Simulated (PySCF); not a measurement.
**Simulated absorption spectrum**

C4H9BGeS.
SMILES with atom numbers: `[CH:1]#[C:2][BH:3][CH2:4][GeH2:5][S:6][CH3:7]` (hydrogens: H8 on C1; H9 on B3; H10, H11 on C4; H12, H13 on Ge5; H14, H15, H16 on C7)

Method: TDDFT B3LYP/def2-SVPD, vertical, gas phase, core orbitals frozen in the response in PySCF 2.14.0, density-fitted response routines. Geometry: GFN2-xTB, one conformer, isolated molecule. Relativistic effects, spin–orbit coupling among them, are left out although an element past zinc is present. Torsions of this conformer, `[CH:1]#[C:2][BH:3][CH2:4][GeH2:5][S:6][CH3:7]`: C2–B3–C4–Ge5 93°, B3–C4–Ge5–S6 -55°, C4–Ge5–S6–C7 -49°.

Computed states:

```csv
state,E (eV),f
S1,3.55,0.0024
S2,4.20,0.0028
S3,5.20,0.053
S4,5.23,0.011
S5,5.51,0.077
S6,5.72,0.011
S7,6.01,0.013
S8,6.08,0.026
```

Each state is given a Gaussian of 0.25 eV full width at half maximum, with ε(max) = 2.175×10⁸ f / Δν̃ (Δν̃ the width in cm⁻¹). The width is an assumption, not a result. The curve ends short of the highest state used, and states not computed would add to its high-energy end.

Q: What does the envelope look like, and where are its maxima?

A: 
| E (eV) | ε (L mol⁻¹ cm⁻¹) |
| --- | --- |
| 3.17 | 0 |
| 3.25 | 5 |
| 3.33 | 32 |
| 3.41 | 113 |
| 3.49 | 225 |
| 3.57 | 254 |
| 3.65 | 163 |
| 3.73 | 59 |
| 3.81 | 12 |
| 3.89 | 5 |
| 3.97 | 27 |
| 4.05 | 107 |
| 4.13 | 238 |
| 4.21 | 300 |
| 4.29 | 215 |
| 4.37 | 87 |
| 4.45 | 20 |
| 4.53 | 3 |
| 4.61 | 0 |
| 4.69 | 0 |
| 4.77 | 2 |
| 4.85 | 25 |
| 4.93 | 236 |
| 5.01 | 1253 |
| 5.09 | 3781 |
| 5.16 | 6287 |
| 5.24 | 6885 |
| 5.32 | 5602 |
| 5.40 | 6226 |
| 5.48 | 8373 |

Maxima: 350 nm (3.55 eV), ε about 260, made up of S1 (100%); 295 nm (4.20 eV), ε about 300, made up of S2 (100%); 238 nm (5.21 eV), ε about 7000, made up of S3 (81%) and S4 (17%) (ε in L mol⁻¹ cm⁻¹; maxima over ε = 5, shares over 10%). At its high-energy end, 5.48 eV, the curve is still rising (ε about 8400, from S5).

Q: Coming from long wavelengths, where does ε first pass 100 L mol⁻¹ cm⁻¹?

A: At about 364 nm (3.40 eV), 0.15 eV below S1.

Q: On this curve, what absorbance would a 10⁻⁵ mol/L sample give at 248 nm over a 1 cm path?

A: 248 nm is 4.999 eV, where ε is about 1000 L mol⁻¹ cm⁻¹, so A = ε c l ≈ 0.01 (Beer–Lambert, with the gas-phase spectrum and the assumed width).

Q: Does any computed singlet lie in the visible range?

A: No computed singlet lies in the visible range (380 to 750 nm); the lowest, at 350 nm, stands 0.28 eV above its violet end (3.26 eV).

Hardware: Arm Neoverse V1, one thread, on a shared host. Cost: 47 s wall, 0.90 GiB resident at most.
